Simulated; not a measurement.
Consider the formal exchange of groups at the Al–F bond: `[CH3][Al]([CH3])[F]` + `CCOB(O)O` → `[CH3][Al]([CH3])[O]B(O)O` + `CCF`.

Computed with an electronic-structure code on PBE0-D4/def2-TZVP structures; ΔE is electronic, products minus reactants. CBS: MP2 limit from def2 TZ/QZ plus the TZ coupled-cluster correction, frozen cores. Functionals use def2-TZVPP. One conformer a species, not always the lowest.

| level | ΔE (kJ/mol) |
| --- | --- |
| PBE0-D4 | 38.3 |
| r2SCAN | 38.3 |
| HF/def2-QZVPP | 34.3 |
| HF/CBS(def2) | 34.5 |

Q: What does CCSD(T)/CBS give? (Best estimate.)

A: The calculation gave: +42.8 kJ/mol. The listed levels differ from it by -4.5, -4.5, -8.5, -8.3 kJ/mol.

Largest T1 diagnostic among the species: 0.012.

In def2-TZVPP, CCSD(T) changes the Hartree–Fock value by +7.4 kJ/mol (the triples alone add +0.5 kJ/mol) and MP2 changes it by +10.9 kJ/mol.

CCSD(T)/CBS has its own doubt, a few kJ/mol and more with outer-core shells, so smaller differences from it don't rank the levels.

Wall times of runs on species here: PBE0-D4/def2-TZVP vibrational analysis (2 runs), 30 s to 2.5 min each. They ran on 2 threads (processor not recorded). Development build of the program.
